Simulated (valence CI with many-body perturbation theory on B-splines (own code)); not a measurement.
## Mc110+: electric-dipole lines

Level of theory: valence CI with perturbative core correlation (CI+MBPT): three valence electrons over a frozen Dirac-Fock core [He], radial functions for each j: 11 s, 11 p, 10 d, 8 f, 5 g, 2 h, with the one-electron correlation potential Σ1 (screened to all orders), the two-electron term Σ2, the three-electron term Σ3, Breit, model QED; selected single and double excitations, second order for the rest, scaled by the run's own slope (own B-spline code, finite nucleus).

No measured spectrum was set against this ion. As an estimate, large intervals hold to a few tenths of a per cent, small ones and those within an open d or f shell to about a per cent. The start configuration was taken from a lighter ion of the sequence.

Lines 201 to 250 of 600 in falling wavelength, among levels below 53144 eV, chosen from the strongest by gf and those to the six lowest levels. Wavelengths and rates use the calculated energies. Electric multipoles are in the length gauge with retardation, E1 and E2 with the static RPA response of the core. Weak lines are less certain than strong ones. Lines between different terms over intervals too small for the method are left out, as are lines whose strength nearly cancels.

Levels are named by their leading jj configuration (3d3/2^4 stands for four electrons in 3d with j = 3/2), which in mixed levels can hold well under half, so a name can repeat and another be missing. Letters in brackets count levels of one name in rising energy.

```
λ vac (nm)                          Upper                          Lower   A (s⁻¹)  S (a.u.)
    0.3144     (2s 2p1/2 5g7/2) J=7/2 [a]     (2s 2p1/2 4f5/2) J=5/2 [a]  6.44e+14  7.90e-02
    0.3143             (2s^2 5g7/2) J=7/2             (2s^2 4f5/2) J=5/2  6.44e+14  7.90e-02
    0.3142         (2s 2p1/2 5g7/2) J=9/2         (2s 2p1/2 4f5/2) J=7/2  6.44e+14  9.87e-02
    0.3142     (2s 2p1/2 5g7/2) J=7/2 [b]         (2s 2p1/2 4f5/2) J=7/2  5.29e+13  6.49e-03
    0.3139         (2s 2p1/2 5f7/2) J=5/2         (2s 2p1/2 4d5/2) J=3/2  3.45e+14  3.16e-02
    0.3139          (2p1/2^2 5f7/2) J=7/2          (2p1/2^2 4d5/2) J=5/2  3.91e+14  4.78e-02
    0.3138     (2s 2p1/2 5f7/2) J=7/2 [b]     (2s 2p1/2 4d5/2) J=5/2 [b]  3.55e+14  4.33e-02
    0.3137         (2s 2p1/2 5f7/2) J=5/2     (2s 2p1/2 4d5/2) J=5/2 [b]  4.19e+13  3.83e-03
    0.3136     (2s 2p1/2 5f7/2) J=7/2 [a]     (2s 2p1/2 4d5/2) J=5/2 [a]  3.87e+14  4.71e-02
    0.3134         (2s 2p1/2 5f7/2) J=9/2         (2s 2p1/2 4d5/2) J=7/2  3.92e+14  5.95e-02
    0.3134             (2s^2 5f7/2) J=7/2             (2s^2 4d5/2) J=5/2  3.90e+14  4.74e-02
    0.3133     (2s 2p1/2 5f7/2) J=7/2 [b]         (2s 2p1/2 4d5/2) J=7/2  3.20e+13  3.89e-03
    0.3126  (2p1/2 2p3/2 3d3/2) J=1/2 [b]  (2p1/2 2p3/2 3p1/2) J=3/2 [b]  9.09e+13  2.74e-03
    0.3102     (2s 2p1/2 3p3/2) J=3/2 [b]        (2s 2p1/2 3s) J=1/2 [b]  1.01e+14  5.97e-03
    0.3098         (2s 2p1/2 3p3/2) J=1/2        (2s 2p1/2 3s) J=1/2 [b]  1.48e+14  4.35e-03
    0.3097  (2p1/2 2p3/2 3p3/2) J=3/2 [a]     (2p1/2 2p3/2 3s) J=3/2 [b]  1.23e+14  7.22e-03
    0.3095  (2p1/2 2p3/2 3p3/2) J=1/2 [a]         (2p1/2 2p3/2 3s) J=1/2  1.08e+14  3.15e-03
    0.3086     (2s 2p3/2 3p3/2) J=3/2 [a]        (2s 2p3/2 3s) J=3/2 [a]  1.60e+14  9.30e-03
    0.3083      (2p1/2 2p3/2 3p3/2) J=7/2         (2p1/2 2p3/2 3s) J=5/2  2.02e+14  2.34e-02
    0.3083     (2s 2p3/2 3d3/2) J=5/2 [a]     (2s 2p3/2 3p1/2) J=3/2 [a]  6.22e+13  5.40e-03
    0.3080  (2p1/2 2p3/2 3p3/2) J=5/2 [a]     (2p1/2 2p3/2 3s) J=3/2 [a]  1.97e+14  1.70e-02
    0.3076     (2s 2p3/2 3p3/2) J=5/2 [b]        (2s 2p3/2 3s) J=3/2 [b]  1.88e+14  1.62e-02
    0.3075          (2p1/2^2 3d3/2) J=3/2          (2p1/2^2 3p1/2) J=1/2  1.55e+14  8.88e-03
    0.3074     (2s 2p3/2 3d3/2) J=5/2 [a]         (2s 2p3/2 3p1/2) J=5/2  7.15e+13  6.15e-03
    0.3074             (2s^2 3d3/2) J=3/2             (2s^2 3p1/2) J=1/2  1.38e+14  7.92e-03
    0.3074     (2s 2p3/2 3d3/2) J=3/2 [b]     (2s 2p3/2 3p1/2) J=3/2 [b]  5.92e+13  3.39e-03
    0.3071     (2s 2p3/2 3d3/2) J=3/2 [b]         (2s 2p3/2 3p1/2) J=1/2  7.62e+13  4.36e-03
    0.3071     (2s 2p3/2 3d3/2) J=3/2 [a]     (2s 2p3/2 3p1/2) J=3/2 [a]  1.22e+14  6.97e-03
    0.3070     (2s 2p3/2 3d3/2) J=5/2 [b]     (2s 2p3/2 3p1/2) J=3/2 [b]  1.46e+14  1.25e-02
    0.3068         (2s 2p3/2 3d3/2) J=7/2         (2s 2p3/2 3p1/2) J=5/2  1.50e+14  1.71e-02
    0.3067          (2p1/2^2 3p3/2) J=3/2             (2p1/2^2 3s) J=1/2  2.07e+14  1.18e-02
    0.3061     (2s 2p1/2 3d3/2) J=3/2 [a]     (2s 2p1/2 3p1/2) J=1/2 [a]  1.46e+14  8.29e-03
    0.3060     (2s 2p3/2 3p3/2) J=5/2 [a]        (2s 2p3/2 3s) J=3/2 [a]  8.65e+13  7.34e-03
    0.3057     (2s 2p3/2 3d3/2) J=1/2 [a]     (2s 2p3/2 3p1/2) J=3/2 [a]  1.56e+14  4.41e-03
    0.3057         (2s 2p3/2 3p3/2) J=7/2            (2s 2p3/2 3s) J=5/2  2.12e+14  2.40e-02
    0.3057          (2p1/2^2 5d3/2) J=3/2          (2p1/2^2 4p3/2) J=3/2  4.20e+13  2.37e-03
    0.3056  (2p1/2 2p3/2 3d3/2) J=5/2 [a]      (2p1/2 2p3/2 3p1/2) J=5/2  4.72e+13  3.99e-03
    0.3056         (2s 2p1/2 3d3/2) J=5/2         (2s 2p1/2 3p1/2) J=3/2  1.56e+14  1.32e-02
    0.3055  (2p1/2 2p3/2 3d3/2) J=5/2 [a]  (2p1/2 2p3/2 3p1/2) J=3/2 [a]  1.10e+14  9.26e-03
    0.3054  (2p1/2 2p3/2 3p3/2) J=5/2 [b]     (2p1/2 2p3/2 3s) J=3/2 [b]  1.00e+14  8.45e-03
    0.3052     (2s 2p3/2 3d3/2) J=1/2 [b]         (2s 2p3/2 3p1/2) J=1/2  1.22e+14  3.42e-03
    0.3052  (2p1/2 2p3/2 3p3/2) J=3/2 [b]         (2p1/2 2p3/2 3s) J=1/2  7.70e+13  4.33e-03
    0.3052         (2s 2p1/2 5d3/2) J=5/2         (2s 2p1/2 4p3/2) J=5/2  3.62e+13  3.05e-03
    0.3050     (2s 2p3/2 3p3/2) J=1/2 [a]        (2s 2p3/2 3s) J=3/2 [a]  1.71e+14  4.79e-03
    0.3050  (2p1/2 2p3/2 3d3/2) J=3/2 [a]  (2p1/2 2p3/2 3p1/2) J=3/2 [a]  5.18e+13  2.90e-03
    0.3049  (2p1/2 2p3/2 3d3/2) J=3/2 [a]      (2p1/2 2p3/2 3p1/2) J=1/2  8.81e+13  4.93e-03
    0.3048      (2p1/2 2p3/2 3d3/2) J=7/2      (2p1/2 2p3/2 3p1/2) J=5/2  1.58e+14  1.77e-02
    0.3048     (2s 2p3/2 3p3/2) J=3/2 [b]        (2s 2p3/2 3s) J=3/2 [b]  9.61e+13  5.38e-03
    0.3047             (2s^2 5d3/2) J=3/2             (2s^2 4p3/2) J=3/2  4.21e+13  2.35e-03
    0.3045     (2s 2p1/2 3p3/2) J=3/2 [a]        (2s 2p1/2 3s) J=1/2 [a]  1.87e+14  1.04e-02
```

Cost: the calculation behind this took 1.8 min of wall time on one thread of AMD EPYC 7R43 (Zen 3). The host was shared, so the time is rough.
